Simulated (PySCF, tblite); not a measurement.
Isomers of C7H9ClO2. Computed with GFN2-xTB (tblite): harmonic, unscaled wavenumbers at the GFN2-xTB geometry, gas phase. Against measured fundamentals such values can be off by several per cent, at times by over 20. One conformer each.

Electronic energies: PBE0/pcSseg-1 single points on the GFN2-xTB geometries (PySCF, gas phase).

```json
{"SMILES": "C=C[C@@]1(C(=O)Cl)C[C@@H]1OC", "electronic energy, lowest = 0 (kcal/mol)": "9.6"}
{"SMILES": "C=C[C@@]1(OC)C[C@@H]1C(=O)Cl", "electronic energy, lowest = 0 (kcal/mol)": "8.5"}
{"SMILES": "C=C[C@@H]1C[C@@]1(OC)C(=O)Cl", "electronic energy, lowest = 0 (kcal/mol)": "6.9"}
{"SMILES": "C=C/C(C)=C(\\OC)C(=O)Cl", "electronic energy, lowest = 0 (kcal/mol)": "0.0"}
```

Question: How do GFN2-xTB zero-point energies change the relative energies?

Answer: 
```tsv
SMILES	ZPE (kcal/mol)	of it from modes above 1550 cm⁻¹	electronic (kcal/mol)	with ZPE, lowest = 0 (kcal/mol)	lowest mode (cm⁻¹)	rings
C=C/C(C)=C(\OC)C(=O)Cl	89.2	46.3	0.0	0.0	30	0
C=C[C@@H]1C[C@@]1(OC)C(=O)Cl	89.8	44.3	6.9	7.4	42	1
C=C[C@@]1(OC)C[C@@H]1C(=O)Cl	89.9	44.3	8.5	9.2	66	1
C=C[C@@]1(C(=O)Cl)C[C@@H]1OC	89.9	44.1	9.6	10.2	59	1
```

The zero-point energies span 0.7 kcal/mol, from `C=C/C(C)=C(\OC)C(=O)Cl` to `C=C[C@@]1(C(=O)Cl)C[C@@H]1OC`. The order is unchanged.

Question: And how do the electronic energies of GFN2-xTB itself compare?

Answer: `C=C/C(C)=C(\OC)C(=O)Cl` 0.0; `C=C[C@@H]1C[C@@]1(OC)C(=O)Cl` 1.8; `C=C[C@@]1(OC)C[C@@H]1C(=O)Cl` 0.8; `C=C[C@@]1(C(=O)Cl)C[C@@H]1OC` 1.0 kcal/mol, lowest = 0. Against the energies above, taken from the same isomer `C=C/C(C)=C(\OC)C(=O)Cl`, the largest difference is 8.6 kcal/mol.

Question: What do entropy and thermal enthalpy add at 298.15 K and 1 bar (rigid rotor, harmonic oscillator, one conformer each)?

Answer: 
```tsv
SMILES	point group	symmetry number	S (cal/(mol K))	H − H(0) (kcal/mol)	ZPE + H − H(0) − TS (kcal/mol)
C=C/C(C)=C(\OC)C(=O)Cl	C1	1	108.9	8.05	64.8
C=C[C@@H]1C[C@@]1(OC)C(=O)Cl	C1	1	104.8	7.57	66.1
C=C[C@@]1(OC)C[C@@H]1C(=O)Cl	C1	1	102.2	7.41	66.8
C=C[C@@]1(C(=O)Cl)C[C@@H]1OC	C1	1	102.7	7.44	66.7
```

Wall time of the runs with 19 atoms in the input, where recorded: PBE0/pcSseg-1 NMR shielding in PySCF (4 runs), 51 s to 2.3 min each. They ran on one thread of Arm Neoverse N1 (where recorded). The times give a sense of scale. Some hosts were shared with other jobs, which can slow a run.
